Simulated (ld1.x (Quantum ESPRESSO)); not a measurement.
Plane-wave convergence, TM potential for molybdenum

```json
{
  "Element": "molybdenum (Mo)",
  "Generator": "ld1.x (Quantum ESPRESSO) 7.5",
  "Type": "norm-conserving Troullier–Martins (Kleinman–Bylander form)",
  "Functional": "LDA (PZ)",
  "Relativity": "scalar-relativistic",
  "Frozen core": "[Kr]",
  "Valence charge": "6",
  "Reference configuration": "4d5 5s0 5p1",
  "Partial waves": "5s (bound, empty): rc 3.00 bohr; 4d (bound): rc 1.75 bohr; 5p (bound): rc 4.20 bohr",
  "Local potential": "the p channel",
  "Core correction": "Bessel-smoothed model core inside 1.45 bohr"
}
```

The pseudo-atom Hamiltonian at the reference potential is diagonalised in spherical Bessel functions j_l(qr) that vanish at 20 bohr, with q² up to the cutoff. All-electron valence levels (Ry): 5s -0.3851, 4d -0.3821, 5p -0.1393.

Question: How do the lowest levels (Ry) of each channel move with the cutoff, and are there ghosts?

Answer:

```json
{"cutoff (Ry)": "8", "s #1": "-0.3828", "d #1": "0.0036", "d #2": "0.0803", "p #1": "-0.1393", "f #1": "0.0834", "Σ f·Δε (mRy)": "1928.7"}
{"cutoff (Ry)": "10", "s #1": "-0.3837", "d #1": "-0.0088", "d #2": "0.0659", "p #1": "-0.1393", "f #1": "0.0834", "Σ f·Δε (mRy)": "1866.5"}
{"cutoff (Ry)": "15", "s #1": "-0.3850", "d #1": "-0.1165", "d #2": "0.0354", "p #1": "-0.1393", "f #1": "0.0834", "Σ f·Δε (mRy)": "1328.3"}
{"cutoff (Ry)": "18", "s #1": "-0.3850", "d #1": "-0.2306", "d #2": "0.0292", "p #1": "-0.1393", "f #1": "0.0834", "Σ f·Δε (mRy)": "757.7"}
{"cutoff (Ry)": "21", "s #1": "-0.3850", "d #1": "-0.2882", "d #2": "0.0276", "p #1": "-0.1393", "f #1": "0.0834", "Σ f·Δε (mRy)": "469.6"}
{"cutoff (Ry)": "30", "s #1": "-0.3851", "d #1": "-0.3615", "d #2": "0.0261", "p #1": "-0.1393", "f #1": "0.0834", "Σ f·Δε (mRy)": "103.3"}
{"cutoff (Ry)": "35", "s #1": "-0.3851", "d #1": "-0.3756", "d #2": "0.0259", "p #1": "-0.1393", "f #1": "0.0834", "Σ f·Δε (mRy)": "32.6"}
{"cutoff (Ry)": "40", "s #1": "-0.3851", "d #1": "-0.3805", "d #2": "0.0258", "p #1": "-0.1393", "f #1": "0.0834", "Σ f·Δε (mRy)": "8.1"}
{"cutoff (Ry)": "45", "s #1": "-0.3851", "d #1": "-0.3816", "d #2": "0.0258", "p #1": "-0.1393", "f #1": "0.0834", "Σ f·Δε (mRy)": "2.7"}
{"cutoff (Ry)": "55", "s #1": "-0.3851", "d #1": "-0.3821", "d #2": "0.0258", "p #1": "-0.1393", "f #1": "0.0834", "Σ f·Δε (mRy)": "0.3"}
{"cutoff (Ry)": "60", "s #1": "-0.3851", "d #1": "-0.3821", "d #2": "0.0258", "p #1": "-0.1393", "f #1": "0.0834", "Σ f·Δε (mRy)": "0.3"}
{"cutoff (Ry)": "400", "s #1": "-0.3851", "d #1": "-0.3821", "d #2": "0.0258", "p #1": "-0.1393", "f #1": "0.0834", "Σ f·Δε (mRy)": "0.0"}
```

Result: no extra level below or beside the all-electron valence levels (s, d, p, f tested); 10 mRy is reached at 40 Ry and 1 mRy at 50 Ry.

Its largest configuration-test error is -2055 meV.

The run behind this took 3.1 s of wall time on one thread (processor not recorded).
